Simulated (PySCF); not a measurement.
Record of a relaxation.

Compound: C2H8IPSi2.
Numbering: `[I:1][Si@@H:2]1[CH2:3][CH2:4][SiH2:5][PH:6]1` (hydrogens: H7 on Si2; H8, H9 on C3; H10, H11 on C4; H12, H13 on Si5; H14 on P6)

Method: PySCF, PBE0-D3(BJ)/def2-SVP geometry optimisation, gas phase, def2 core potentials past Kr; density fitting, grid level 1; the optimiser is geomeTRIC in internal coordinates, started from a GFN2-xTB structure with every atom displaced at random (about 0.01 Å). 8 of its 15 geometries are shown. The frame can shift and turn from step to step; on so coarse a grid that alone can change the energy by a few meV, and forces under 0.02 eV/Å are noise.

Step 0: E = -35329.8446 eV, largest atomic force 2.029 eV/Å
```
atom  x, y, z in Å  |  force x, y, z in eV/Å
I1      2.978    2.130    0.001   -0.146  -0.011   0.087
Si2     1.260    0.563    0.861    0.352   0.043  -0.921
C3      0.923   -0.740   -0.505    1.425  -0.057   1.081
C4     -0.456   -1.249   -0.390   -1.923  -0.308   0.570
Si5    -1.740    0.181   -0.195    0.732  -0.719   0.546
P6     -0.721    1.495    1.334   -0.370  -0.613   1.074
H7      1.867    0.005    2.075    0.100  -0.258   0.351
H8      1.670   -1.556   -0.422   -0.048   0.174   0.001
H9      1.090   -0.284   -1.462    0.206   0.596  -0.857
H10    -0.741   -1.866   -1.244   -0.127  -0.253  -0.342
H11    -0.583   -1.905    0.497    0.016   0.122  -0.098
H12    -1.931    0.888   -1.450   -0.175   0.391  -0.692
H13    -3.032   -0.278    0.359   -0.257  -0.150  -0.025
H14    -0.590    2.597    0.530    0.215   1.043  -0.775
```

Step 2: E = -35330.0198 eV, largest atomic force 0.105 eV/Å
```
atom  x, y, z in Å  |  force x, y, z in eV/Å
I1      3.409    2.550    0.122    0.022  -0.007  -0.016
Si2     1.774    0.886    0.900   -0.014  -0.002   0.049
C3      1.384   -0.393   -0.444   -0.030   0.012  -0.088
C4     -0.053   -0.911   -0.281    0.102   0.016   0.022
Si5    -1.253    0.539   -0.041   -0.055  -0.033  -0.055
P6     -0.195    1.866    1.480   -0.011   0.046   0.030
H7      2.380    0.242    2.102   -0.006   0.002  -0.002
H8      2.127   -1.208   -0.416    0.006   0.009   0.006
H9      1.508    0.109   -1.419   -0.021  -0.003   0.022
H10    -0.359   -1.523   -1.146   -0.014  -0.012   0.003
H11    -0.132   -1.567    0.604   -0.017   0.006   0.001
H12    -1.464    1.278   -1.324    0.016  -0.001   0.007
H13    -2.582    0.073    0.456    0.013   0.007   0.027
H14    -0.035    2.978    0.601    0.010  -0.040  -0.007
```

Step 4: E = -35330.0239 eV, largest atomic force 0.080 eV/Å
```
atom  x, y, z in Å  |  force x, y, z in eV/Å
I1      3.433    2.528    0.113    0.002   0.002   0.007
Si2     1.769    0.893    0.898    0.000   0.010  -0.028
C3      1.379   -0.375   -0.458    0.041  -0.026   0.064
C4     -0.042   -0.912   -0.269   -0.062  -0.041  -0.005
Si5    -1.261    0.524   -0.030    0.033   0.006   0.035
P6     -0.198    1.883    1.467    0.000  -0.007   0.019
H7      2.369    0.244    2.100   -0.012  -0.016   0.003
H8      2.135   -1.178   -0.439   -0.002   0.012  -0.025
H9      1.481    0.134   -1.430   -0.007   0.026  -0.021
H10    -0.358   -1.536   -1.122    0.008  -0.008   0.008
H11    -0.106   -1.559    0.625    0.010   0.011  -0.006
H12    -1.485    1.248   -1.318   -0.016   0.008  -0.005
H13    -2.576    0.061    0.503   -0.002  -0.015  -0.006
H14    -0.029    2.961    0.552    0.007   0.039  -0.040
```

Step 6: E = -35330.0299 eV, largest atomic force 0.190 eV/Å
```
atom  x, y, z in Å  |  force x, y, z in eV/Å
I1      3.543    2.443    0.111   -0.028   0.021   0.036
Si2     1.766    0.918    0.866    0.036  -0.005  -0.090
C3      1.357   -0.325   -0.505    0.100  -0.035   0.157
C4     -0.022   -0.917   -0.216   -0.183  -0.036  -0.015
Si5    -1.278    0.486    0.041    0.113   0.073   0.097
P6     -0.173    1.991    1.378    0.039  -0.016  -0.085
H7      2.303    0.231    2.076   -0.033  -0.018   0.009
H8      2.146   -1.095   -0.547   -0.004  -0.002  -0.047
H9      1.374    0.211   -1.468   -0.012   0.009  -0.025
H10    -0.370   -1.592   -1.017    0.036   0.025  -0.013
H11    -0.007   -1.525    0.706    0.021  -0.002   0.006
H12    -1.610    1.139   -1.262   -0.053  -0.007   0.001
H13    -2.528    0.015    0.707   -0.017  -0.018  -0.032
H14     0.010    2.937    0.324   -0.017   0.009   0.002
```

Step 8: E = -35330.0392 eV, largest atomic force 0.063 eV/Å
```
atom  x, y, z in Å  |  force x, y, z in eV/Å
I1      3.644    2.373    0.153   -0.008   0.020   0.004
Si2     1.779    0.925    0.821    0.023  -0.021  -0.014
C3      1.340   -0.312   -0.539   -0.001   0.017  -0.003
C4     -0.022   -0.913   -0.174    0.019   0.036   0.021
Si5    -1.276    0.486    0.120    0.009   0.025  -0.001
P6     -0.111    2.101    1.258    0.004   0.011  -0.061
H7      2.213    0.209    2.057   -0.010   0.003   0.006
H8      2.132   -1.071   -0.647   -0.005  -0.019   0.009
H9      1.292    0.242   -1.494    0.004  -0.029   0.009
H10    -0.394   -1.614   -0.941    0.007   0.028  -0.027
H11     0.056   -1.495    0.761   -0.018  -0.027   0.002
H12    -1.748    1.063   -1.176   -0.016  -0.015   0.009
H13    -2.456    0.013    0.903    0.004   0.007   0.009
H14     0.063    2.913    0.092   -0.011  -0.035   0.038
```

Step 10: E = -35330.0423 eV, largest atomic force 0.056 eV/Å
```
atom  x, y, z in Å  |  force x, y, z in eV/Å
I1      3.652    2.376    0.168    0.007  -0.006  -0.008
Si2     1.789    0.918    0.818   -0.010  -0.002   0.026
C3      1.346   -0.328   -0.532   -0.030   0.015  -0.032
C4     -0.031   -0.906   -0.178    0.054   0.010   0.011
Si5    -1.274    0.501    0.126   -0.031  -0.015  -0.025
P6     -0.092    2.113    1.237   -0.013   0.016   0.021
H7      2.201    0.212    2.067    0.009   0.003  -0.004
H8      2.122   -1.104   -0.630    0.003  -0.002   0.026
H9      1.313    0.216   -1.492    0.008  -0.012   0.002
H10    -0.405   -1.588   -0.961   -0.012   0.008  -0.009
H11     0.030   -1.504    0.748   -0.014  -0.013  -0.014
H12    -1.772    1.069   -1.165    0.001  -0.002  -0.001
H13    -2.446    0.033    0.924    0.014   0.004   0.018
H14     0.077    2.911    0.064    0.013  -0.003  -0.012
```

Step 12: E = -35330.0452 eV, largest atomic force 0.045 eV/Å
```
atom  x, y, z in Å  |  force x, y, z in eV/Å
I1      3.682    2.338    0.176    0.007  -0.007  -0.007
Si2     1.792    0.914    0.822   -0.029   0.029   0.007
C3      1.348   -0.338   -0.522    0.004  -0.022   0.022
C4     -0.041   -0.894   -0.187   -0.029  -0.027  -0.021
Si5    -1.277    0.517    0.135    0.012  -0.008   0.005
P6     -0.074    2.147    1.197   -0.012  -0.005   0.030
H7      2.177    0.220    2.086    0.010  -0.006  -0.003
H8      2.112   -1.129   -0.593    0.006   0.012   0.006
H9      1.341    0.192   -1.490    0.007   0.011  -0.011
H10    -0.422   -1.551   -0.987   -0.001   0.000   0.005
H11     0.000   -1.516    0.725    0.008   0.004  -0.006
H12    -1.820    1.067   -1.145   -0.002   0.008  -0.002
H13    -2.418    0.057    0.982    0.004  -0.006   0.003
H14     0.111    2.895   -0.005    0.016   0.016  -0.027
```

Step 14: E = -35330.0462 eV, largest atomic force under 0.02 eV/Å
```
atom  x, y, z in Å  |  force x, y, z in eV/Å
I1      3.692    2.320    0.169    0.000   0.001  -0.001
Si2     1.787    0.919    0.825   -0.002   0.003   0.000
C3      1.348   -0.340   -0.514    0.001  -0.002   0.009
C4     -0.045   -0.893   -0.193   -0.011  -0.005  -0.007
Si5    -1.279    0.519    0.140    0.009   0.000   0.004
P6     -0.074    2.163    1.180   -0.001  -0.002  -0.004
H7      2.168    0.230    2.094    0.001   0.001   0.000
H8      2.114   -1.132   -0.571    0.001   0.001  -0.003
H9      1.356    0.185   -1.485    0.002   0.002  -0.001
H10    -0.427   -1.540   -1.001    0.004   0.000   0.000
H11    -0.011   -1.524    0.712    0.002   0.002   0.003
H12    -1.841    1.066   -1.132   -0.003   0.001   0.001
H13    -2.403    0.058    1.006   -0.002  -0.002  -0.002
H14     0.125    2.888   -0.036   -0.001   0.000   0.000
```

Problem. Summarise the path.

Solution. The energy falls by 19.45 kJ/mol from step 0 to step 14; nine tenths of that is first reached at step 5. It falls at every step. The largest force goes from 2.029 to under 0.02 eV/Å. Among the bonds P6–H14 changes most (a near tie, within 0.001 Å, with another), from 1.371 to 1.430 Å; the atoms move by 0.296 Å rms after alignment.

Problem. Follow the three bonds and two angles with the largest change from start to end.

Solution. 
```tsv
step	E above end (kJ/mol)	largest force (eV/Å)	P6–H14 (Å)	C3–C4 (Å)	Si5–H12 (Å)	Si2–P6–H14 (°)	C4–Si5–P6 (°)
0	19.45	2.029	1.371	1.474	1.453	97.2	101.5
1	3.44	0.307	1.439	1.540	1.500	95.3	104.1
2	2.55	0.105	1.427	1.536	1.496	94.7	103.6
3	2.33	0.051	1.424	1.533	1.495	94.2	103.5
4	2.16	0.080	1.424	1.532	1.495	93.8	103.5
5	1.88	0.147	1.426	1.530	1.495	93.0	103.7
6	1.58	0.190	1.428	1.529	1.495	92.1	104.2
7	1.23	0.147	1.430	1.530	1.495	91.8	104.6
8	0.68	0.063	1.432	1.533	1.496	92.1	105.1
9	0.50	0.079	1.430	1.535	1.496	92.5	105.1
10	0.38	0.056	1.428	1.534	1.495	92.6	105.2
11	0.23	0.043	1.427	1.534	1.495	92.5	105.2
12	0.10	0.045	1.428	1.533	1.495	92.2	105.4
13	0.02	0.038	1.429	1.533	1.495	91.9	105.6
14	0.00	under 0.02	1.430	1.533	1.495	91.8	105.7
```

What follows is the cost of the whole optimisation. The run took 4.9 min wall on one thread, Arm Neoverse N1 (aarch64), no GPU, shared host, and the process peaked at 0.60 GiB of memory.
